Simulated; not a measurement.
Family: Si29H36 with surface Si-H replaced by Si-Br. Gas-phase values, no solvent. Each species was relaxed from one start; no search for lower structures was made at this level.

Level of theory: PBE-D3(BJ)/def2-SVP.

| species | HOMO–LUMO gap (eV) | vertical ionisation energy (Delta-SCF) (eV) | vertical electron affinity (Delta-SCF) (eV) | LUMO (eV) | dipole moment (D) |
|---|---|---|---|---|---|
| 0 of 12 monohydride sites (Si29H36 nanodot) | 3.78 | 7.55 | – | -2.43 | 0.00 |
| 1 of 12 monohydride sites (Si29H35(Br)1 nanodot, groups spread as far apart as possible) | 3.60 | 7.55 | 1.28 | -2.58 | 1.37 |
| 2 of 12 monohydride sites (Si29H34(Br)2 nanodot, groups spread as far apart as possible) | 3.46 | 7.54 | 1.41 | -2.70 | 1.13 |
| 4 of 12 monohydride sites (Si29H32(Br)4 nanodot, groups spread as far apart as possible) | 3.46 | 7.55 | 1.54 | -2.81 | 0.00 |
